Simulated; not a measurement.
Results of a calculation; reference values are marked as such.
Lr37+, 66 electrons, occupied as [Kr] 4d10 4f14 5s2 5p4. Code: a radial shooting solver on a logarithmic mesh with Libxc functionals. Model: Dirac Kohn-Sham, relativistic LDA (MacDonald-Vosko exchange, VWN5 correlation), spin-unpolarised, spherical densities, finite nucleus; open shells fill j = l - 1/2 first; Fermi nuclear charge, rms radius 5.95 fm (estimated from 0.836 A^(1/3) + 0.57 fm).

Normalised radial functions P(r) = r R(r) (large component), r in bohr:

r           5d5/2
0.001217   0.0001
0.001585   0.0001
0.002064   0.0003
0.002666   0.0006
0.003472   0.0012
0.004521   0.0024
0.005839   0.0049
0.007604   0.0099
0.009901   0.0197
0.01279    0.0377
0.01665    0.0713
0.02169    0.1298
0.02801    0.2207
0.03648    0.3569
0.0475     0.5258
0.06135    0.6753
0.07989    0.7153
0.104      0.5089
0.1344     0.0157
0.175     -0.6337
0.2278    -0.9897
0.2943    -0.6362
0.3832     0.3938
0.499      1.3749
0.6446     1.5278
0.8394     0.9164
1.093      0.2891
1.412      0.0456
1.838      0.0027

5d5/2 (empty): eigenvalue -1172.9 eV, 2 radial nodes at r = 0.135, 0.350 bohr, <r> = 0.591 bohr, 90 % of the charge inside 0.835 bohr.

Cost: the calculation behind this took 0.13 s of wall time on one thread (processor not recorded).
